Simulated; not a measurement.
Results of a calculation; reference values are marked as such.
The dubnium ion Db+, 104 electrons, occupied as [Rn] 5f14 6d1 7s2 7p1 (not the ground configuration).

Code: a radial shooting solver on a logarithmic mesh with Libxc functionals. Model: Dirac Kohn-Sham, PBE, spin-unpolarised, spherical densities, point nucleus; open shells are shared between the two j in proportion to 2j + 1.

Energy parts (Ry):
| part | energy |
|---|---|
| total | -79585.1785 |
| kinetic | 107814.6434 |
| electron-nucleus | -215036.8630 |
| Hartree | 28873.2191 |
| exchange-correlation | -1236.1780 |

Orbitals (lengths in bohr, moments of r in powers of bohr; <r^-3> diverges for s and p1/2; r(90%) holds 90 % of the orbital's charge):
orbital	occ.	eigenvalue (Ry)	<r^-3>	<r>	<1/r>	r(90%)	small-component weight
1s1/2	2	-11894.05	-	0.01100	162.0	0.0208	1.76e-01
2s1/2	2	-2344.118	-	0.04529	42.32	0.0727	4.28e-02
2p1/2	2	-2267.055	-	0.03589	42.04	0.0621	4.29e-02
2p3/2	4	-1708.942	57760	0.04810	26.61	0.0784	3.38e-02
3s1/2	2	-616.2739	-	0.1191	15.02	0.177	1.49e-02
3p1/2	2	-581.7973	-	0.1111	14.85	0.169	1.49e-02
3p3/2	4	-448.7968	15210	0.1328	10.74	0.199	1.22e-02
3d3/2	4	-398.2680	2742	0.1136	10.65	0.177	1.21e-02
3d5/2	6	-373.8818	1928	0.1197	9.960	0.185	1.15e-02
4s1/2	2	-169.5896	-	0.2564	6.408	0.367	5.69e-03
4p1/2	2	-153.5878	-	0.2530	6.273	0.367	5.57e-03
4p3/2	4	-116.6996	4314	0.2937	4.872	0.424	4.54e-03
4d3/2	4	-92.62306	750.9	0.2862	4.702	0.423	4.32e-03
4d5/2	6	-86.31178	510.8	0.2974	4.459	0.438	4.09e-03
4f5/2	6	-54.60391	135.5	0.2782	4.232	0.425	3.74e-03
4f7/2	8	-52.80170	124.3	0.2835	4.141	0.433	3.65e-03
5s1/2	2	-41.31193	-	0.5151	2.928	0.726	2.05e-03
5p1/2	2	-34.55391	-	0.5283	2.806	0.750	1.93e-03
5p3/2	4	-24.58826	1157	0.6121	2.263	0.869	1.53e-03
5d3/2	4	-14.99527	176.2	0.6600	2.048	0.956	1.29e-03
5d5/2	6	-13.54953	117.1	0.6874	1.947	0.996	1.21e-03
6s1/2	2	-7.05117	-	1.109	1.236	1.57	5.27e-04
6p1/2	2	-4.91537	-	1.215	1.112	1.74	4.36e-04
6p3/2	4	-3.21890	182.0	1.472	0.8805	2.12	2.95e-04
5f5/2	6	-2.72428	19.33	0.8858	1.487	1.38	7.47e-04
5f7/2	8	-2.47891	17.21	0.9115	1.444	1.42	7.12e-04
7s1/2	2	-1.11354	-	2.816	0.4503	4.05	7.98e-05
6d3/2	0.4	-1.02018	13.98	2.112	0.6060	3.22	1.38e-04
6d5/2	0.6	-0.91058	8.630	2.253	0.5652	3.44	1.20e-04
7p1/2	0.333333	-0.70697	-	3.406	0.3685	4.96	5.32e-05
7p3/2	0.666667	-0.53375	19.26	4.103	0.3031	5.96	3.76e-05

The highest occupied level is 7p3/2 at -7.262 eV. Summed over all electrons, <r^2> = 81.05 bohr^2, which gives a Langevin (diamagnetic) susceptibility term of -64.2 x 10^-6 cm^3/mol.

The run behind this took 0.25 s of wall time on one thread (processor not recorded).
